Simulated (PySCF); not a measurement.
## A survey of ²⁹Si NMR shifts

PySCF 2.14 calculation with σ from GIAO-PBE0/pcSseg-1 and geometry from GFN2-xTB; equivalent nuclei averaged, one computed conformer, relativity neglected, isolated molecule.

Shieldings were converted by a linear fit to measured shifts: ²⁹Si: δ = 279.94 − 0.822σ (rms 8.9 ppm, 72 shifts, 25.8 ppm with the 6 outliers that the fit left out vs TMS, solution or neat liquid). Occasional misses reach two or three times the rms, and more in compound classes unlike the fitted ones.

Problem. Give the ²⁹Si shifts of `COCO[SiH2]P([SiH3])[SiH3]`, `CS[SiH2]C1CCC1`, `CN[Si@@H]1C[C@H](C)S1`, `CC[Si@H]([SiH3])[SiH2]C`, `CN(C)[SiH2]C(F)(F)[SiH3]`, `C=CSCCC[SiH3]`.

Solution. 
```
                                                compound                                         environment  δ (ppm)
 [CH3:1][O:2][CH2:3][O:4][SiH2:5][P:6]([SiH3:7])[SiH3:8]                    Si5: silicon bonded to O, P, 2 H    -18.2
 [CH3:1][O:2][CH2:3][O:4][SiH2:5][P:6]([SiH3:7])[SiH3:8]                Si7/8: silicon bonded to P, 3 H (×2)    -75.4
                                          CS[SiH2]C1CCC1                         silicon bonded to C, S, 2 H    -18.5
                                   CN[Si@@H]1C[C@H](C)S1  silicon bonded to C, N, S, H, in a 4-membered ring    -25.3
         [CH3:1][CH2:2][Si@H:3]([SiH3:4])[SiH2:5][CH3:6]                   Si3: silicon bonded to C, 2 Si, H    -68.1
         [CH3:1][CH2:2][Si@H:3]([SiH3:4])[SiH2:5][CH3:6]                   Si5: silicon bonded to C, Si, 2 H    -70.5
         [CH3:1][CH2:2][Si@H:3]([SiH3:4])[SiH2:5][CH3:6]                      Si4: silicon bonded to Si, 3 H   -104.0
[CH3:1][N:2]([CH3:3])[SiH2:4][C:5]([F:6])([F:7])[SiH3:8]                    Si4: silicon bonded to C, N, 2 H    -36.1
[CH3:1][N:2]([CH3:3])[SiH2:4][C:5]([F:6])([F:7])[SiH3:8]                       Si8: silicon bonded to C, 3 H    -66.5
                                           C=CSCCC[SiH3]                            silicon bonded to C, 3 H    -64.8
```

Time and hardware: 6 timed runs behind this (PBE0/pcSseg-1 NMR shielding; inputs of 18 to 21 atoms) took 31 to 82 s of wall time each (median 54 s), on one thread of various Arm Neoverse and Intel Xeon processors. The hosts were shared with other jobs, which can slow a run.
